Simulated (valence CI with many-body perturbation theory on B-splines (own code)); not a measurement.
Forbidden lines of Mt CIII

Method: relativistic CI+MBPT: five valence electrons over a frozen Dirac-Fock core [He], a basis of 11 s, 11 p, 10 d, 8 f, 5 g, 2 h functions for each j, with the one-electron correlation potential Σ1 (screened to all orders), the two-electron term Σ2, the three-electron term Σ3, Breit, model QED; selected single and double excitations, second order for the rest, scaled by the run's own slope (own B-spline code, finite nucleus).

The last digits are not significant, and no measured levels were compared; by estimate large intervals hold to a few tenths of a per cent, small ones and those within an open d or f shell to about a per cent. Among the levels kept, up to 4900 cm⁻¹ of a level comes from second order outside the variational space, and about a tenth of that is noise between levels of different J, which matters for small intervals.

Lines 51 to 99 of 99 in falling wavelength, among levels below 35233 eV, chosen from the decays that carry over 1 % of a level's rate. Wavelengths and rates use the calculated energies. Electric multipoles are in the length gauge, E1 and E2 with the static RPA response of the core. S is in atomic units (e²a₀⁴ for E2 and M2, e²a₀⁶ for E3), for M1 in squared Bohr magnetons. Weak lines are less certain than strong ones. Lines between different terms over intervals too small for the method are left out, as are lines whose strength nearly cancels. The highest levels of a list are the least certain.

Levels are named by their leading jj configuration (3d3/2^4 stands for four electrons in 3d with j = 3/2), which in mixed levels can hold well under half, so a name can repeat and another be missing. Letters in brackets count levels of one name in rising energy.

| λ vac (Å) | Upper | Lower | Type | A (s⁻¹) | S (a.u.) |
| --- | --- | --- | --- | --- | --- |
| 0.5850 | (2s^2 2p1/2 2p3/2 3p3/2) J=3/2 [b] | (2s^2 2p1/2 2p3/2^2) J=1/2 | E2 | 5.92e+12 | 1.45e-06 |
| 0.5849 | (2s 2p1/2^2 2p3/2 3p3/2) J=7/2 | (2s 2p1/2^2 2p3/2^2) J=5/2 | E2 | 1.06e+13 | 5.19e-06 |
| 0.5849 | (2s^2 2p1/2 2p3/2 3p3/2) J=5/2 [b] | (2s^2 2p1/2 2p3/2^2) J=1/2 | E2 | 5.99e+12 | 2.20e-06 |
| 0.5841 | (2s^2 2p1/2^2 3p3/2) J=3/2 | (2s^2 2p1/2^2 2p3/2) J=3/2 | E2 | 1.50e+13 | 3.64e-06 |
| 0.5835 | (2s^2 2p1/2 2p3/2 3p3/2) J=5/2 [a] | (2s^2 2p1/2 2p3/2^2) J=5/2 | E2 | 2.38e+12 | 8.62e-07 |
| 0.5834 | (2s^2 2p1/2 2p3/2 3p3/2) J=1/2 [a] | (2s^2 2p1/2 2p3/2^2) J=5/2 | E2 | 3.68e+12 | 4.45e-07 |
| 0.5833 | (2s^2 2p1/2 2p3/2 3p3/2) J=7/2 | (2s^2 2p1/2 2p3/2^2) J=5/2 | E2 | 1.08e+13 | 5.21e-06 |
| 0.5833 | (2s^2 2p1/2 2p3/2 3p3/2) J=3/2 [a] | (2s^2 2p1/2 2p3/2^2) J=5/2 | E2 | 8.23e+12 | 1.99e-06 |
| 0.5832 | (2s^2 2p1/2 2p3/2 3p3/2) J=5/2 [a] | (2s^2 2p1/2 2p3/2^2) J=3/2 | E2 | 9.58e+12 | 3.46e-06 |
| 0.5831 | (2s 2p1/2^2 2p3/2 3p3/2) J=1/2 [a] | (2s 2p1/2^2 2p3/2^2) J=5/2 | E2 | 1.74e+13 | 2.10e-06 |
| 0.5830 | (2s^2 2p1/2 2p3/2 3p3/2) J=1/2 [a] | (2s^2 2p1/2 2p3/2^2) J=3/2 | E2 | 8.40e+12 | 1.01e-06 |
| 0.5830 | (2s^2 2p1/2 2p3/2 3p3/2) J=3/2 [a] | (2s^2 2p1/2 2p3/2^2) J=3/2 | E2 | 3.58e+12 | 8.61e-07 |
| 0.5806 | (2s^2 2p1/2 2p3/2 3p3/2) J=1/2 [b] | (2s^2 2p1/2 2p3/2^2) J=5/2 | E2 | 1.93e+13 | 2.27e-06 |
| 0.5802 | (2s^2 2p1/2 2p3/2 3p3/2) J=1/2 [b] | (2s^2 2p1/2 2p3/2^2) J=3/2 | E2 | 1.09e+13 | 1.29e-06 |
| 0.5656 | (2s 2p1/2^2 2p3/2 3d5/2) J=9/2 | (2s 2p1/2^2 2p3/2^2) J=5/2 | M2 | 1.85e+12 | 9.54e-07 |
| 0.5656 | (2s 2p1/2^2 2p3/2 3d5/2) J=9/2 | (2s 2p1/2^2 2p3/2^2) J=5/2 | E3 | 1.23e+11 | 7.24e-08 |
| 0.5638 | (2s^2 2p1/2 2p3/2 3d5/2) J=9/2 | (2s^2 2p1/2 2p3/2^2) J=5/2 | M2 | 1.85e+12 | 9.40e-07 |
| 0.5638 | (2s^2 2p1/2 2p3/2 3d5/2) J=9/2 | (2s^2 2p1/2 2p3/2^2) J=5/2 | E3 | 1.25e+11 | 7.19e-08 |
| 0.5637 | (2s^2 2p1/2 2p3/2 3d5/2) J=7/2 [a] | (2s^2 2p1/2 2p3/2^2) J=3/2 | M2 | 1.58e+12 | 6.42e-07 |
| 0.4311 | (2s^2 2p1/2^2 4p3/2) J=3/2 | (2s^2 2p1/2^2 2p3/2) J=3/2 | E2 | 5.90e+12 | 3.14e-07 |
| 0.4247 | (2s^2 2p1/2^2 4f7/2) J=7/2 | (2s^2 2p1/2^2 2p3/2) J=3/2 | E2 | 6.60e+13 | 6.51e-06 |
| 0.4024 | (2s^2 2p1/2 2p3/2 3p3/2) J=5/2 [a] | (2s^2 2p1/2^2 2p3/2) J=3/2 | M1 | 2.81e+12 | 4.07e-02 |
| 0.4024 | (2s^2 2p1/2 2p3/2 3p3/2) J=5/2 [a] | (2s^2 2p1/2^2 2p3/2) J=3/2 | E2 | 2.74e+12 | 1.55e-07 |
| 0.4023 | (2s^2 2p1/2 2p3/2 3p3/2) J=1/2 [a] | (2s^2 2p1/2^2 2p3/2) J=3/2 | E2 | 6.45e+12 | 1.21e-07 |
| 0.4023 | (2s^2 2p1/2 2p3/2 3p3/2) J=1/2 [a] | (2s^2 2p1/2^2 2p3/2) J=3/2 | M1 | 1.91e+12 | 9.22e-03 |
| 0.4023 | (2s^2 2p1/2 2p3/2 3p3/2) J=7/2 | (2s^2 2p1/2^2 2p3/2) J=3/2 | E2 | 1.50e+13 | 1.13e-06 |
| 0.4023 | (2s^2 2p1/2 2p3/2 3p3/2) J=3/2 [a] | (2s^2 2p1/2^2 2p3/2) J=3/2 | E2 | 1.26e+13 | 4.76e-07 |
| 0.4016 | (2s^2 2p1/2 2p3/2 3p3/2) J=3/2 [b] | (2s^2 2p1/2^2 2p3/2) J=3/2 | M1 | 2.80e+12 | 2.69e-02 |
| 0.4016 | (2s^2 2p1/2 2p3/2 3p3/2) J=3/2 [b] | (2s^2 2p1/2^2 2p3/2) J=3/2 | E2 | 2.32e+12 | 8.65e-08 |
| 0.4016 | (2s^2 2p1/2 2p3/2 3p3/2) J=5/2 [b] | (2s^2 2p1/2^2 2p3/2) J=3/2 | E2 | 1.25e+13 | 6.97e-07 |
| 0.4010 | (2s^2 2p1/2 2p3/2 3p3/2) J=1/2 [b] | (2s^2 2p1/2^2 2p3/2) J=3/2 | E2 | 8.43e+12 | 1.56e-07 |
| 0.3931 | (2s 2p1/2^2 2p3/2 3d3/2) J=5/2 [a] | (2s^2 2p1/2^2 2p3/2) J=3/2 | E2 | 7.16e+13 | 3.60e-06 |
| 0.3930 | (2s^2 2p1/2 2p3/2 3d5/2) J=7/2 [a] | (2s^2 2p1/2^2 2p3/2) J=3/2 | M2 | 1.34e+12 | 8.96e-08 |
| 0.3930 | (2s 2p1/2^2 2p3/2 3d3/2) J=7/2 | (2s^2 2p1/2^2 2p3/2) J=3/2 | E2 | 1.21e+14 | 8.10e-06 |
| 0.3929 | (2s 2p1/2^2 2p3/2 3d3/2) J=3/2 [a] | (2s^2 2p1/2^2 2p3/2) J=3/2 | E2 | 2.55e+13 | 8.54e-07 |
| 0.3929 | (2s^2 2p1/2 2p3/2 3d5/2) J=9/2 | (2s^2 2p1/2^2 2p3/2) J=3/2 | E3 | 5.46e+11 | 2.51e-08 |
| 0.3911 | (2s 2p1/2^2 2p3/2 3d3/2) J=3/2 [b] | (2s^2 2p1/2^2 2p3/2) J=3/2 | E2 | 9.32e+13 | 3.04e-06 |
| 0.3910 | (2s 2p1/2^2 2p3/2 3d3/2) J=5/2 [b] | (2s^2 2p1/2^2 2p3/2) J=3/2 | E2 | 6.13e+13 | 3.00e-06 |
| 0.3908 | (2s 2p1/2^2 2p3/2 3d3/2) J=1/2 [b] | (2s^2 2p1/2^2 2p3/2) J=3/2 | E2 | 1.17e+14 | 1.90e-06 |
| 0.3858 | (2s 2p1/2^2 2p3/2 3d5/2) J=5/2 [a] | (2s^2 2p1/2^2 2p3/2) J=3/2 | E2 | 1.05e+14 | 4.81e-06 |
| 0.3855 | (2s 2p1/2^2 2p3/2 3d5/2) J=3/2 [a] | (2s^2 2p1/2^2 2p3/2) J=3/2 | E2 | 1.98e+14 | 6.04e-06 |
| 0.3852 | (2s 2p1/2^2 2p3/2 3d5/2) J=1/2 | (2s^2 2p1/2^2 2p3/2) J=3/2 | E2 | 2.04e+14 | 3.08e-06 |
| 0.3847 | (2s^2 2p1/2^2 5p3/2) J=3/2 | (2s^2 2p1/2^2 2p3/2) J=3/2 | E2 | 3.53e+12 | 1.06e-07 |
| 0.3841 | (2s 2p1/2^2 2p3/2 3d5/2) J=7/2 [b] | (2s^2 2p1/2^2 2p3/2) J=3/2 | E2 | 1.35e+14 | 8.06e-06 |
| 0.3827 | (2s^2 2p1/2^2 5f5/2) J=5/2 | (2s^2 2p1/2^2 2p3/2) J=3/2 | E2 | 1.34e+13 | 5.89e-07 |
| 0.3820 | (2s^2 2p1/2^2 5f7/2) J=7/2 | (2s^2 2p1/2^2 2p3/2) J=3/2 | E2 | 3.23e+13 | 1.88e-06 |
| 0.3635 | (2s^2 2p1/2^2 6p3/2) J=3/2 | (2s^2 2p1/2^2 2p3/2) J=3/2 | E2 | 1.47e+12 | 3.33e-08 |
| 0.3625 | (2s^2 2p1/2^2 6f5/2) J=5/2 | (2s^2 2p1/2^2 2p3/2) J=3/2 | E2 | 6.72e+12 | 2.25e-07 |
| 0.3621 | (2s^2 2p1/2^2 6f7/2) J=7/2 | (2s^2 2p1/2^2 2p3/2) J=3/2 | E2 | 2.82e+13 | 1.25e-06 |

A run of the calculation behind this took 88 s (wall time) on one thread of Arm Neoverse V1. The host was shared, so the time is rough.
